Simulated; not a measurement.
Species: Fr I. Configuration: [Rn] 7s1.

All-electron calculation, Dirac Kohn-Sham, LDA (Slater exchange, Perdew-Wang correlation), spin-unpolarised, spherical densities, finite nucleus; Fermi nuclear charge, rms radius 5.6951 fm. Program: a radial shooting solver on a logarithmic mesh with Libxc functionals.

Energy parts (hartree):
part                       energy
total                 -24305.8284
kinetic                28926.1966
electron-nucleus      -62032.0566
Hartree                 9220.2091
exchange-correlation    -420.1775

Orbitals (lengths in bohr, moments of r in powers of bohr):
orbital,occ.,eigenvalue (hartree),<r^4>
1s1/2,2,-3712.575,2.633e-07
2s1/2,2,-678.6132,0.00003672
2p1/2,2,-653.7972,0.00002129
2p3/2,4,-547.0141,0.00003697
3s1/2,2,-167.3498,0.001314
3p1/2,2,-155.9560,0.001124
3p3/2,4,-131.7316,0.001683
3d3/2,4,-113.0716,0.001083
3d5/2,6,-108.0186,0.001218
4s1/2,2,-40.44133,0.02767
4p1/2,2,-35.38166,0.02859
4p3/2,4,-29.24392,0.04172
4d3/2,4,-21.01339,0.04567
4d5/2,6,-19.87095,0.05089
4f5/2,6,-9.09893,0.06268
4f7/2,8,-8.81874,0.06622
5s1/2,2,-8.10852,0.5626
5p1/2,2,-6.24177,0.7082
5p3/2,4,-4.91687,1.062
5d3/2,4,-2.21685,2.190
5d5/2,6,-2.03338,2.501
6s1/2,2,-1.04571,18.01
6p1/2,2,-0.57887,35.67
6p3/2,4,-0.40908,63.85
7s1/2,1,-0.08576,1745

The highest occupied level is 7s1/2 at -2.334 eV. Summed over all electrons, <r^2> = 99.48 bohr^2, which gives a Langevin (diamagnetic) susceptibility term of -78.8 x 10^-6 cm^3/mol. The electron density at the nucleus is 4.069e+06 e/bohr^3. The density falls to 0.001 e/bohr^3 at r = 4.93 bohr. For comparison, the ionisation energy in NIST's Atomic Spectra Database is 4.073 eV (measured). In exact Kohn-Sham theory the highest level is minus the ionisation energy, but local and semilocal functionals leave it too shallow, through self-interaction and a potential that decays too fast; potentials with the right tail come closer.

Beside tabulated values, note that spin-unpolarised runs miss the spin-polarisation part of the exchange energy of open shells.

The run behind this took 0.2 s of wall time on one thread (processor not recorded).
